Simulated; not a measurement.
Series B-XY, Y = H, computed as singlets and as triplets. Isolated molecules, 0 K electronic values unless said otherwise. One relaxed conformer stands for each flexible species; it need not be the lowest. Strings in code marks are SMILES.

Quantity: adiabatic spin-state energy, in eV. The DFT solution of `[BH-]F`, `[BH-][SiH3]` and `[BH-][AlH2]` is unstable or spin-contaminated; the geometry comes from it. HF references are unrestricted for open shells and restricted for singlets. The restricted reference of `[BH-]F`, `[BH-]N`, `[BH-][SiH3]`, `[BH-]S` and `[BH-][AlH2]` is unstable towards unrestricted orbitals.

Level 1: frozen-core CCSD(T)/aug-cc-pVTZ // PBE0-D3(BJ)/def2-TZVPD
Level 2: BLYP/aug-cc-pVTZ // PBE0-D3(BJ)/def2-TZVPD
Level 3: LDA/aug-cc-pVTZ // PBE0-D3(BJ)/def2-TZVPD
Level 4: PBE/aug-cc-pVTZ // PBE0-D3(BJ)/def2-TZVPD

| species | level 2 | level 3 | level 4 |
|---|---|---|---|
| `[BH-]F`: multiplicity 3 minus multiplicity 1 | 0.50 | 0.46 | 0.335 |
| `[BH-]N`: multiplicity 3 minus multiplicity 1 | 1.09 | 1.09 | 0.94 |
| `[BH-][SiH3]`: multiplicity 3 minus multiplicity 1 | -0.219 | -0.319 | -0.413 |
| `[BH-]S`: multiplicity 3 minus multiplicity 1 | 0.73 | 0.71 | 0.56 |
| `[BH-][AlH2]`: multiplicity 3 minus multiplicity 1 | 0.049 | 0.038 | -0.108 |

Problem. What does level 1 give for each?

Solution. 
- `[BH-]F`: multiplicity 3 minus multiplicity 1: 0.67
- `[BH-]N`: multiplicity 3 minus multiplicity 1: 1.18
- `[BH-][SiH3]`: multiplicity 3 minus multiplicity 1: -0.260
- `[BH-]S`: multiplicity 3 minus multiplicity 1: 0.66
- `[BH-][AlH2]`: multiplicity 3 minus multiplicity 1: 0.047
